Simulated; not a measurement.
`BOC(O)O` + `N=CO` → `BN=CO` + `OC(O)O`  (ligand exchange at a B–O bond)

Isolated molecules relaxed with PBE0-D4/def2-TZVP; ΔE leaves out vibrations. CCSD(T)/CBS adds triple-zeta CCSD(T) − MP2 to the extrapolated MP2 energy (def2 sets, frozen cores). This one scheme is used for every species. Functionals use def2-TZVPP. B3LYP here is the variant with VWN-RPA as its local correlation; programs differ in this. Each species was taken in one conformer, which may not be the lowest.

`BOC(O)O`:

Cartesian coordinates in Å:
```
B -0.562 -1.497 -0.618
O -0.360 -0.570 0.338
C 0.307 0.653 0.045
O 1.615 0.603 0.421
O -0.329 1.654 0.755
H -1.085 -2.516 -0.279
H -0.239 -1.272 -1.753
H 0.286 0.814 -1.039
H 1.641 0.647 1.385
H -1.275 1.483 0.745
```

`N=CO`:

```xyz
6

N     0.351    0.308    0.926
C    -0.112    0.168   -0.235
O    -0.238   -1.032   -0.810
H     0.374    1.285    1.198
H    -0.460    0.952   -0.910
H     0.085   -1.682   -0.168
```

`BN=CO`:

```xyz
8

B    -0.703    0.229    1.360
N     0.078   -0.030    0.275
C     0.817   -0.276   -0.687
O     0.481   -0.145   -1.981
H    -0.699    1.330    1.833
H    -1.386   -0.647    1.812
H     1.843   -0.633   -0.589
H    -0.431    0.172   -2.023
```

`OC(O)O`:

Z-matrix (Å, degrees):
```
C
O 1 1.384
O 1 1.401 2 106.2
O 1 1.375 2 109.5 3 -122.4
H 1 1.099 2 112.0 3 120.8
H 2 0.962 1 107.5 3 -30.2
H 3 0.962 1 108.1 2 178.5
H 4 0.965 1 106.9 2 49.0
```

```json
{"level": "PBE0", "ΔE (kJ/mol)": "21.7"}
{"level": "B3LYP", "ΔE (kJ/mol)": "24.0"}
```

(1) What does CCSD(T)/CBS give? (Estimate.)

Largest T1 diagnostic among the species: 0.015.

## Answers

(1) Computed: +34.0 kJ/mol. The listed levels differ from it by -12.3, -10.0 kJ/mol.

In def2-TZVPP, CCSD(T) changes the Hartree–Fock value by −8.2 kJ/mol (the triples alone add −1.0 kJ/mol) and MP2 changes it by −10.7 kJ/mol. From PBE to PBE0 (25 % exact exchange), in def2-TZVPP and without D4, ΔE moves by +5.2 kJ/mol.

CCSD(T)/CBS has its own doubt, a few kJ/mol and more with outer-core shells, so smaller differences from it don't rank the levels.

Wall-clock times of runs on species here (6 to 10 atoms): PBE0-D4/def2-TZVPP single point (4 runs), 0.85 to 3.5 s each on 2 to 4 threads; PBE0-D4/def2-TZVP relaxation (4 runs), 8 to 36 s each on 2 to 4 threads; CCSD(T)/def2-TZVPP single point (4 runs), 8 to 69 s each on 2 to 4 threads; PBE0-D4/def2-TZVP vibrational analysis (3 runs), 23 s to 2 min each on 2 threads. They ran on various Arm Neoverse and Intel Xeon processors. The hosts were shared, and the program was a development build.
